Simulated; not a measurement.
Ionisation ladder of antimony, from Sb XLV to Sb LI. Each ion is in the ground configuration listed by NIST, and IE = E(next ion) - E(this ion), with E = 0 for the bare nucleus. Calculated with a radial shooting solver on a logarithmic mesh with Libxc functionals: non-relativistic Kohn-Sham, LDA (Slater exchange, Perdew-Wang correlation), spin-unpolarised, spherical densities, point nucleus; relativity is left out, which matters for an element this heavy.

| species | configuration | E (hartree) | IE, Delta-SCF (eV) | -e(HOMO) (eV) | HOMO | <r> HOMO (bohr) | IE, NIST (eV) | kind | error (eV) |
|---|---|---|---|---|---|---|---|---|---|
| Sb XLV | [He] 2s2 2p3 | -4002.55560 | 7353.5 | 7242.8 | 2p | 0.105 | 7390 | theory | -36.5 |
| Sb XLVI | [He] 2s2 2p2 | -3732.31900 | 7575.6 | 7464.4 | 2p | 0.104 | 7887 | theory | -311.4 |
| Sb XLVII | [He] 2s2 2p1 | -3453.92220 | 7797.6 | 7686.7 | 2p | 0.103 | 8140 | theory | -342.4 |
| Sb XLVIII | [He] 2s2 | -3167.36601 | 8108.9 | 8017.9 | 2s | 0.121 | 8455 | theory | -346.1 |
| Sb XLIX | [He] 2s1 | -2869.36787 | 8281.3 | 8198.7 | 2s | 0.121 | 8669.5 | theory | -388.2 |
| Sb L | [He] | -2565.03708 | 34544 | 34162 | 1s | 0.0297 | 35710.0 | theory | -1165.8 |
| Sb LI | 1s1 | -1295.56087 | 35254 | 34920 | 1s | 0.0295 | 36668.2 | theory | -1414.2 |

Reference values: NIST Atomic Spectra Database (exp. = measured, semi-emp. = semi-empirical, theory = theoretical value adopted there). The ionisation energy per charge of the ion left behind rises most, in proportion, at Sb L ([He]), from 169.01 to 690.88 eV. Relativity is left out here, which matters for elements this heavy. Spin polarisation and multiplet splitting are left out, so open shells lie too high by an amount that depends on their filling.

Beside tabulated values, note that spin-unpolarised runs miss the spin-polarisation part of the exchange energy of open shells.

Timing: 7 timed runs behind this needed 0.02 to 0.04 s of wall time each (median 0.03 s), on one thread (processor not recorded).
